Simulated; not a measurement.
Mt, 109 electrons, occupied as [Rn] 5f14 6d7 7s2 (a chosen configuration; the ground configuration is not known).

Method: Dirac Kohn-Sham, PBE, spin-unpolarised, spherical densities, finite nucleus; open shells fill j = l - 1/2 first; Fermi nuclear charge, rms radius 6.02 fm (estimated from 0.836 A^(1/3) + 0.57 fm); computed with a radial shooting solver on a logarithmic mesh with Libxc functionals.

Energy parts (Ry):
total: -87900.7406
kinetic: 121787.2248
electron-nucleus: -240026.8030
Hartree: 31668.9386
exchange-correlation: -1330.1010

Orbitals (lengths in bohr, moments of r in powers of bohr; <r^-3> diverges for s and p1/2):
orbital,occ.,eigenvalue (Ry),<r^4>,<1/r>,<r^-3>,<r^2>,small-component weight
1s1/2,2,-13066.68,7.436e-08,173.6,-,0.0001552,1.92e-01
2s1/2,2,-2619.190,9.092e-06,46.05,-,0.002214,4.71e-02
2p1/2,2,-2549.091,4.808e-06,46.52,-,0.001442,4.76e-02
2p3/2,4,-1865.853,0.00001328,27.83,66680,0.002591,3.67e-02
3s1/2,2,-695.7696,0.0003261,16.25,-,0.01456,1.65e-02
3p1/2,2,-661.6276,0.0002646,16.27,-,0.01276,1.66e-02
3p3/2,4,-497.5071,0.0005503,11.30,17880,0.01873,1.33e-02
3d3/2,4,-443.7975,0.0003331,11.20,3234,0.01375,1.32e-02
3d5/2,6,-414.7812,0.0004025,10.41,2204,0.01528,1.25e-02
4s1/2,2,-195.1007,0.006167,6.933,-,0.06565,6.37e-03
4p1/2,2,-178.5335,0.005975,6.852,-,0.06387,6.29e-03
4p3/2,4,-132.3117,0.01125,5.158,5171,0.08822,5.04e-03
4d3/2,4,-106.4182,0.01078,4.990,909.8,0.08420,4.81e-03
4d5/2,6,-98.73470,0.01260,4.710,598.5,0.09123,4.55e-03
4f5/2,6,-64.69259,0.01059,4.492,161.2,0.07904,4.20e-03
4f7/2,8,-62.45903,0.01139,4.388,146.8,0.08216,4.09e-03
5s1/2,2,-48.75874,0.09201,3.190,-,0.2573,2.36e-03
5p1/2,2,-41.48178,0.1016,3.086,-,0.2684,2.26e-03
5p3/2,4,-28.57636,0.1919,2.429,1435,0.3687,1.75e-03
5d3/2,4,-17.95368,0.2638,2.221,225.2,0.4232,1.51e-03
5d5/2,6,-16.09836,0.3125,2.106,144.8,0.4602,1.41e-03
5f5/2,6,-3.78392,0.8346,1.700,27.09,0.6916,9.68e-04
5f7/2,8,-3.42299,0.9332,1.654,24.12,0.7283,9.26e-04
6s1/2,2,-8.12403,1.780,1.386,-,1.122,6.59e-04
6p1/2,2,-5.63647,2.500,1.270,-,1.312,5.65e-04
6p3/2,4,-3.18488,5.888,0.9829,251.2,1.989,3.75e-04
6d3/2,4,-0.51788,34.33,0.6872,20.73,4.259,1.84e-04
6d5/2,3,-0.35815,54.62,0.6254,11.79,5.222,1.52e-04
7s1/2,2,-0.58733,111.5,0.4716,-,8.348,8.51e-05
7p1/2,0,-0.17962,463.5,0.3474,-,15.90,4.33e-05

The highest occupied level is 6d5/2 at -4.873 eV. Summed over all electrons, <r^2> = 82.10 bohr^2, which gives a Langevin (diamagnetic) susceptibility term of -65 x 10^-6 cm^3/mol.

Timing: the run behind this took 0.31 s of wall time on one thread (processor not recorded).
